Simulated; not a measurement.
Values are calculated unless marked as measured or tabulated.
Lr I, 103 electrons, occupied as [Rn] 5f12 6d2 7s2 7p1 (not the ground configuration). Level of theory: Dirac Kohn-Sham, PBEsol, spin-unpolarised, spherical densities, point nucleus; open shells fill j = l - 1/2 first (a radial shooting solver on a logarithmic mesh with Libxc functionals).

Normalised radial functions P(r) = r R(r) (large component), r in bohr:

r	5f7/2	7p3/2
0.001122	0.0000	0.0006
0.001571	0.0000	0.0011
0.00218	0.0000	0.0019
0.003051	0.0000	0.0034
0.00427	0.0000	0.0060
0.005927	0.0000	0.0100
0.008294	0.0001	0.0164
0.01161	0.0004	0.0253
0.01611	0.0014	0.0357
0.02255	0.0046	0.0445
0.03155	0.0141	0.0437
0.0438	0.0388	0.0242
0.06129	0.0989	-0.0173
0.08576	0.2199	-0.0575
0.119	0.4016	-0.0488
0.1666	0.5776	0.0273
0.2331	0.5525	0.0861
0.3236	0.1613	0.0174
0.4528	-0.5146	-0.1096
0.6286	-1.0300	-0.0790
0.8797	-1.0769	0.1114
1.231	-0.7573	0.2059
1.709	-0.3940	0.0638
2.391	-0.1476	-0.2168
3.346	-0.0387	-0.4388
4.645	-0.0066	-0.4753
6.5	-0.0006	-0.3467
9.096	0.0000	-0.1771
12.63	0.0000	-0.0601
17.67	0.0000	-0.0116

5f7/2: eigenvalue -21.724 eV, 1 radial node at r = 0.353 bohr, <r> = 0.957 bohr, 90 % of the charge inside 1.49 bohr. 7p3/2 (empty): eigenvalue -1.425 eV, 5 radial nodes at r = 0.0541, 0.151, 0.338, 0.731, 1.86 bohr, <r> = 5.23 bohr, 90 % of the charge inside 7.99 bohr.

The run behind this took 0.28 s of wall time on one thread (processor not recorded).
